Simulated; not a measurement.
Results of a calculation; reference values are marked as such.
No LVII, 46 electrons, occupied as [Kr] 4d10 (the NIST ground configuration).

Code: a radial shooting solver on a logarithmic mesh with Libxc functionals. Model: non-relativistic Kohn-Sham, PBE, spin-polarised, spherical densities, point nucleus; relativity is left out, which matters for an element this heavy.

Energy parts (eV):
part                       energy
total                  -830138.40
kinetic                 830061.96
electron-nucleus      -1821737.33
Hartree                 172215.79
exchange-correlation    -10678.82

Orbitals (lengths in bohr, moments of r in powers of bohr; <r^-3> diverges for s and p1/2; r(max) is where P^2 peaks):
1s: occ. 2; eigenvalue (eV) -127368.2; r(max) 0.009840; <r> 0.01481; <1/r> 101.4
2s: occ. 2; eigenvalue (eV) -24947.32; r(max) 0.05309; <r> 0.06176; <1/r> 24.16
2p: occ. 6; eigenvalue (eV) -24305.43; r(max) 0.04104; <r> 0.05201; <1/r> 24.21; <r^-3> 38840
3s: occ. 2; eigenvalue (eV) -8569.849; r(max) 0.1418; <r> 0.1508; <1/r> 9.733
3p: occ. 6; eigenvalue (eV) -8260.517; r(max) 0.1325; <r> 0.1425; <1/r> 9.695; <r^-3> 9228
3d: occ. 10; eigenvalue (eV) -7688.055; r(max) 0.1029; <r> 0.1230; <1/r> 9.625; <r^-3> 1689
4s: occ. 2; eigenvalue (eV) -4008.668; r(max) 0.2925; <r> 0.2960; <1/r> 4.874
4p: occ. 6; eigenvalue (eV) -3862.594; r(max) 0.2870; <r> 0.2913; <1/r> 4.825; <r^-3> 3021
4d: occ. 10; eigenvalue (eV) -3598.813; r(max) 0.2703; <r> 0.2785; <1/r> 4.729; <r^-3> 535.6
5s: occ. 0; eigenvalue (eV) -2319.037; r(max) 0.5173; <r> 0.5013; <1/r> 2.860
5p: occ. 0; eigenvalue (eV) -2246.216; r(max) 0.5172; <r> 0.5011; <1/r> 2.825; <r^-3> 1292

The highest occupied level is 4d at -3598.8 eV. The electron density at the nucleus is 7.686e+05 e/bohr^3. Virial ratio -V/T = 2.00009. Summed over all electrons, <r^2> = 2.054 bohr^2, which gives a Langevin (diamagnetic) susceptibility term of -1.63 x 10^-6 cm^3/mol. The density falls to 0.001 e/bohr^3 at r = 0.81 bohr. For comparison, the ionisation energy in NIST's Atomic Spectra Database is 3627 eV (theoretical). In exact Kohn-Sham theory the highest level is minus the ionisation energy, but local and semilocal functionals leave it too shallow, through self-interaction and a potential that decays too fast; potentials with the right tail come closer.

The run behind this took 0.14 s of wall time on one thread (processor not recorded).
